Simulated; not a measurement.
Values are calculated unless marked as measured or tabulated.
Question: Lr IV, configuration [Rn] 5f14. Level of theory: scalar-relativistic Kohn-Sham, PBE, spin-polarised, spherical densities, finite nucleus; Fermi nuclear charge, rms radius 5.95 fm (estimated from 0.836 A^(1/3) + 0.57 fm) (a radial shooting solver on a logarithmic mesh with Libxc functionals). Some entries of the table are withheld. Estimate them.

| orbital | occ. | eigenvalue (Ry) | <1/r> (bohr^-1) |
|---|---|---|---|
| 1s | 2 | -11302.16 | (1) |
| 2s | 2 | -2213.014 | 36.15 |
| 2p | 6 | -1753.373 | 27.99 |
| 3s | 2 | -579.5330 | 13.14 |
| 3p | 6 | -455.0777 | 10.90 |
| 3d | 10 | -365.5328 | (2) |
| 4s | 2 | -158.3046 | 5.761 |
| 4p | 6 | -117.8561 | 4.888 |
| 4d | 10 | -83.72262 | 4.402 |
| 4f | 14 | -49.87908 | 4.060 |
| 5s | 2 | -38.46133 | 2.685 |
| 5p | 6 | -25.37438 | 2.259 |
| 5d | 10 | -13.51877 | 1.903 |
| 6s | 2 | -7.09368 | 1.138 |
| 6p | 6 | -4.07102 | 0.8692 |
| 5f | 14 | -2.76200 | (3) |
| 7s | 0 | -1.87386 | 0.4469 |
| 6d | 0 | -1.73994 | 0.5556 |

Answer: 
(1) 1s <1/r> (bohr^-1): 153.0
(2) 3d <1/r> (bohr^-1): 9.952
(3) 5f <1/r> (bohr^-1): 1.352

Timing: the calculation behind this took 0.41 s on one thread (processor not recorded).
